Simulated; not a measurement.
W3+, 71 electrons, occupied as [Kr] 4d10 4f14 5s2 5p5.5 5d3 5f0.5 (fractional occupations, a model configuration). All-electron calculation, scalar-relativistic Kohn-Sham, revPBE, spin-polarised, spherical densities, point nucleus; open shells are filled with parallel spins first (spin-orbit coupling, left out, can overturn this in heavy ions). Program: a radial shooting solver on a logarithmic mesh with Libxc functionals.

Unscreened Slater integrals over Kohn-Sham orbitals (hartree). They are taken over the spin-up orbitals. Empty in this configuration: 6s.

F0(5f,5f): 0.22220
F2(5f,5f): 0.11643
F4(5f,5f): 0.076006
F6(5f,5f): 0.055624
F0(5f,5d): 0.28038
F2(5f,5d): 0.086079
F4(5f,5d): 0.044390
G1(5f,5d): 0.068165
G3(5f,5d): 0.041075
G5(5f,5d): 0.028796
F0(5f,4f): 0.29299
F2(5f,4f): 0.022315
F4(5f,4f): 0.0072085
F6(5f,4f): 0.0042365
G0(5f,4f): 0.0064985
G2(5f,4f): 0.0063483
G4(5f,4f): 0.0045362
G6(5f,4f): 0.0034082
F0(5f,5p): 0.28630
F2(5f,5p): 0.057061
G2(5f,5p): 0.018431
G4(5f,5p): 0.012542
F0(5f,6s): 0.26449
G3(5f,6s): 0.082066
F0(5d,5d): 0.53385
F2(5d,5d): 0.28166
F4(5d,5d): 0.18734
F0(5d,4f): 0.68238
F2(5d,4f): 0.16392
F4(5d,4f): 0.077980
G1(5d,4f): 0.064087
G3(5d,4f): 0.056004
G5(5d,4f): 0.043684
F0(5d,5p): 0.60721
F2(5d,5p): 0.30112
G1(5d,5p): 0.35880
G3(5d,5p): 0.22250
F0(5d,6s): 0.40916
G2(5d,6s): 0.10803
F0(4f,4f): 1.5204
F2(4f,4f): 0.73377
F4(4f,4f): 0.46266
F6(4f,4f): 0.33351
F0(4f,5p): 0.89285
F2(4f,5p): 0.28714
G2(4f,5p): 0.12770
G4(4f,5p): 0.10288
F0(4f,6s): 0.46641
G3(4f,6s): 0.018053
F0(5p,5p): 0.73204
F2(5p,5p): 0.39618
F0(5p,6s): 0.43446
G1(5p,6s): 0.040086
F0(6s,6s): 0.35631

Derived for the open shells (J is the average intra-shell exchange parameter used in DFT+U). 5p: J = F2/5 = 0.07924 hartree. 5d: Racah B = F2/49 - 5 F4/441 = 0.003624 hartree, C = 35 F4/441 = 0.01487 hartree, C/B = 4.10, F4/F2 = 0.665, J = (F2 + F4)/14 = 0.03350 hartree. 5f: F4/F2 = 0.653, F6/F2 = 0.478, J = (286 F2 + 195 F4 + 250 F6)/6435 = 0.009639 hartree.

The run behind this took 0.35 s (wall time) on one thread (processor not recorded).
